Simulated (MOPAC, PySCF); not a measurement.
C10H10 with the pieces (SMILES) c1ccccccccc1, neutral singlet in the gas phase. 

Z-matrix (Å, degrees):
```
C
C 1 1.3442
H 2 1.0978 1 118.60
H 1 1.0978 2 118.59 3 174.93
C 1 1.4586 4 116.83 2 -168.14
C 5 1.3530 1 121.60 4 121.82
H 5 1.0961 6 118.44 1 174.73
H 6 1.0976 5 117.62 7 -6.55
C 2 1.4586 3 116.84 1 -168.14
C 9 1.3530 2 121.60 3 121.82
H 9 1.0961 10 118.44 2 174.73
H 10 1.0976 9 117.62 11 -6.55
C 10 1.4709 12 116.01 9 176.89
C 13 1.3461 10 127.73 12 136.60
H 13 1.0977 14 117.15 10 -178.29
H 14 1.0978 13 117.15 15 -5.70
C 6 1.4709 8 116.01 5 176.89
C 17 1.3461 6 127.73 8 136.59
H 17 1.0977 18 117.15 14 172.98
H 18 1.0978 17 117.15 19 -5.70
```
Charge 0, multiplicity 1.

All levels are single points at this geometry (PBE0-D3(BJ)/def2-SVP); Pople sets use spherical d functions. Orbital energies aren't observables, and empty levels follow the basis.

PM6 in MOPAC gives HOMO (eV) = -8.69.

### Question
Estimate the HOMO (eV) from each of these levels: CAM-B3LYP-D3(BJ)/def2-TZVP in PySCF; PBE-D3(BJ)/def2-TZVP in PySCF; PBE0-D3(BJ)/def2-TZVP in PySCF; B3LYP/6-31G* in PySCF; PBE/6-31G* in PySCF; HF/6-31G* in PySCF; AM1 in MOPAC; PM3 in MOPAC; PM7 in MOPAC.

### Answer

| level | HOMO (eV) |
|---|---|
| CAM-B3LYP-D3(BJ)/def2-TZVP in PySCF | -7.22 |
| PBE-D3(BJ)/def2-TZVP in PySCF | -5.07 |
| PBE0-D3(BJ)/def2-TZVP in PySCF | -6.01 |
| B3LYP/6-31G* in PySCF | -5.44 |
| PBE/6-31G* in PySCF | -4.68 |
| HF/6-31G* in PySCF | -7.72 |
| AM1 in MOPAC | -8.63 |
| PM3 in MOPAC | -8.75 |
| PM7 in MOPAC | -8.75 |
